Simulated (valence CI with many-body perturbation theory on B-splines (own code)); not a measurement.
# Cf⁹¹⁺: calculated level list

Computed by valence CI with perturbative core correlation (CI+MBPT): five valence electrons over a frozen Dirac-Fock core [He], radial functions for each j: 11 s, 11 p, 10 d, 8 f, 5 g, 2 h, with the one-electron correlation potential Σ1 (screened to all orders), the two-electron term Σ2, the three-electron term Σ3, Breit, model QED; selected single and double excitations, second order for the rest, scaled by the run's own slope (own B-spline code, finite nucleus).

The last digits are not significant, and no measured levels were compared; by estimate large intervals hold to a few tenths of a per cent, small ones and those within an open d or f shell to about a per cent. Among the levels kept, up to 7700 cm⁻¹ of a level comes from second order outside the variational space, and about a tenth of that is noise between levels of different J, which matters for small intervals.

Levels 91 to 135 of 149, with energies above the lowest level, (2s^2 2p1/2^2 2p3/2) J=3/2. "Leading %" is the weight of the configuration and term that name the level; weights of strongly mixed levels are sums over their largest components and can fall short. In the jj column 3d3/2^4 stands for four electrons in 3d with j = 3/2. Lifetimes count E1, E2, E3, M1 and M2 decay at the calculated energies, and are blank where another channel may lead or the interval is too uncertain; long ones can be off by a factor of two.

```tsv
No.	Configuration	Term	J	E (× 10³ cm⁻¹)	Leading %	Lifetime	Second component	Leading jj
91	2s2.2p2.5d	2D	3/2	207100	44	2.26 fs	31 % 2s2.2p2.5d 4F	2s^2 2p1/2^2 5d3/2 (100 %)
92	2s2.2p2.5d	2D	5/2	207770	38	906 as	18 % 2s2.2p2.5d 4D	2s^2 2p1/2^2 5d5/2 (100 %)
93	2s2.2p2.5f	2F°	5/2	207860	43	1.78 fs	29 % 2s2.2p2.5f 4G°	2s^2 2p1/2^2 5f5/2 (100 %)
94	2s2.2p2.5f	2F°	7/2	208160	38	1.83 fs	17 % 2s2.2p2.5f 2G°	2s^2 2p1/2^2 5f7/2 (100 %)
95	2s2.2p2.5g	2G	7/2	208160	42	3.13 fs	27 % 2s2.2p2.5g 4H	2s^2 2p1/2^2 5g7/2 (100 %)
96	2s2.2p2.5g	2G	9/2	208340	39	3.21 fs	17 % 2s2.2p2.5g 4F	2s^2 2p1/2^2 5g9/2 (100 %)
97	2s2.2p2.3s	4P	5/2	211070	66	2.46 fs	34 % 2s2.2p2.3s 2D	2s^2 2p3/2^2 3s (99 %)
98	2s2.2p2.3s	2P	3/2	211210	55	776 as	33 % 2s2.2p2.3s 2D	2s^2 2p3/2^2 3s (99 %)
99	2s2.2p2.3s	2S	1/2	211900	67	1.32 fs	22 % 2s2.2p2.3s 4P	2s^2 2p3/2^2 3s (99 %)
100	2s2.2p2.3p	2D°	5/2	212640	37	41.3 fs	26 % 2s2.2p2.3p 2F°	2s^2 2p3/2^2 3p1/2 (98 %)
101	2s2.2p2.3p	4P°	3/2	212650	28	41.0 fs	19 % 2s2.2p2.3p 4S°	2s^2 2p3/2^2 3p1/2 (98 %)
102	2s2.2p2.3p	2P°	1/2	213420	74	42.6 fs	18 % 2s2.2p2.3p 4D°	2s^2 2p3/2^2 3p1/2 (98 %)
103	2s.2p3.3s	6S°	5/2	214200	50	2.95 fs	41 % 2s.2p3.3s 4D°	2s 2p1/2 2p3/2^2 3s (100 %)
104	2s.2p3.3s	4D°	7/2	214550	100	2.34 fs		2s 2p1/2 2p3/2^2 3s (100 %)
105	2s.2p3.3s	4S°	3/2	214580	49	788 as	31 % 2s.2p3.3s 4D°	2s 2p1/2 2p3/2^2 3s (99 %)
106	2s.2p3.3s	2D°	5/2	214920	76	832 as	22 % 2s.2p3.3s 4D°	2s 2p1/2 2p3/2^2 3s (100 %)
107	2s.2p3.3p	6P	3/2	215580	41	1.27 fs	20 % 2s.2p3.3p 4D	2s 2p1/2 2p3/2^2 3p1/2 (100 %)
108	2s.2p3.3s	4P°	1/2	215580	86	1.22 fs	14 % 2s.2p3.3s 2P°	2s 2p1/2 2p3/2^2 3s (100 %)
109	2s.2p3.3p	4F	5/2	215670	29	732 as	22 % 2s.2p3.3p 4P	2s 2p1/2 2p3/2^2 3p1/2 (100 %)
110	2s.2p3.3s	4P°	3/2	215860	53	1.06 fs	42 % 2s.2p3.3s 2P°	2s 2p1/2 2p3/2^2 3s (100 %)
111	2s.2p3.3s	2S°	1/2	215870	55	608 as	44 % 2s.2p3.3s 4D°	2s 2p1/2 2p3/2^2 3s (100 %)
112	2s.2p3.3s	2D°	3/2	215880	82	646 as	13 % 2s.2p3.3s 4S°	2s 2p1/2 2p3/2^2 3s (100 %)
113	2s.2p3.3p	2F	7/2	215920	44	537 as	33 % 2s.2p3.3p 4F	2s 2p1/2 2p3/2^2 3p1/2 (100 %)
114	2s.2p3.3s	4S°	3/2	215960	47	1.64 fs	28 % 2s.2p3.3s 2D°	2s 2p1/2 2p3/2^2 3s (100 %)
115	2s.2p3.3s	2D°	5/2	215990	86	1.45 fs	11 % 2s.2p3.3s 4D°	2s 2p1/2 2p3/2^2 3s (100 %)
116	2s.2p3.3s	2P°	1/2	216290	96	1.31 fs		2s 2p1/2 2p3/2^2 3s (100 %)
117	2s.2p3.3p	4P	5/2	216520	50	768 as	27 % 2s.2p3.3p 2D	2s 2p1/2 2p3/2^2 3p1/2 (100 %)
118	2s.2p3.3p	4D	1/2	216900	72	1.09 fs	22 % 2s.2p3.3p 2P	2s 2p1/2 2p3/2^2 3p1/2 (100 %)
119	2s.2p3.3p	4P	1/2	217100	52	451 as	26 % 2s.2p3.3p 2P	2s 2p1/2 2p3/2^2 3p1/2 (100 %)
120	2s.2p3.3p	2P	3/2	217110	29	504 as	27 % 2s.2p3.3p 4F	2s 2p1/2 2p3/2^2 3p1/2 (100 %)
121	2s.2p3.3p	2F	5/2	217130	62	719 as	17 % 2s.2p3.3p 2D	2s 2p1/2 2p3/2^2 3p1/2 (100 %)
122	2s.2p3.3p	2D	3/2	217180	37	497 as	36 % 2s.2p3.3p 4D	2s 2p1/2 2p3/2^2 3p1/2 (100 %)
123	2s2.2p2.6s	4P	1/2	217200	45	3.66 fs	33 % 2s2.2p2.6s 2S	2s^2 2p1/2^2 6s (100 %)
124	2s2.2p2.6p	2P°	1/2	217350	48	4.60 fs	37 % 2s2.2p2.6p 4D°	2s^2 2p1/2^2 6p1/2 (100 %)
125	2s.2p3.3p	2P	3/2	217820	39	611 as	23 % 2s.2p3.3p 2D	2s 2p1/2 2p3/2^2 3p1/2 (99 %)
126	2s.2p3.3p	4P	1/2	217830	42	814 as	33 % 2s.2p3.3p 2S	2s 2p1/2 2p3/2^2 3p1/2 (100 %)
127	2s2.2p2.6p	2P°	3/2	218890	36	10.0 fs	19 % 2s2.2p2.6p 4D°	2s^2 2p1/2^2 6p3/2 (100 %)
128	2s2.2p2.6d	2D	3/2	219000	44	3.49 fs	31 % 2s2.2p2.6d 4F	2s^2 2p1/2^2 6d3/2 (100 %)
129	2s2.2p2.6d	2D	5/2	219380	38	1.56 fs	17 % 2s2.2p2.6d 4D	2s^2 2p1/2^2 6d5/2 (100 %)
130	2s2.2p2.6f	2F°	5/2	219430	43	3.03 fs	29 % 2s2.2p2.6f 4G°	2s^2 2p1/2^2 6f5/2 (100 %)
131	2s2.2p2.6f	2F°	7/2	219600	38	3.12 fs	17 % 2s2.2p2.6f 2G°	2s^2 2p1/2^2 6f7/2 (100 %)
132	2s2.2p2.6g	2G	7/2	219610	42	5.34 fs	27 % 2s2.2p2.6g 4H	2s^2 2p1/2^2 6g7/2 (100 %)
133	2s2.2p2.6g	2G	9/2	219710	39	5.48 fs	17 % 2s2.2p2.6g 4F	2s^2 2p1/2^2 6g9/2 (100 %)
134	2s2.2p2.6h	2H°	9/2	219710	42	8.24 fs	26 % 2s2.2p2.6h 4I°	2s^2 2p1/2^2 6h9/2 (100 %)
135	2s2.2p2.6h	2H°	11/2	219780	39	8.35 fs	18 % 2s2.2p2.6h 4G°	2s^2 2p1/2^2 6h11/2 (100 %)
```

Where two levels of one J and parity lie close, their mixing, g and order are uncertain.

Time and hardware: the calculation behind this needed 2.4 min of wall time on one thread of Arm Neoverse V1. The host was shared with other jobs.
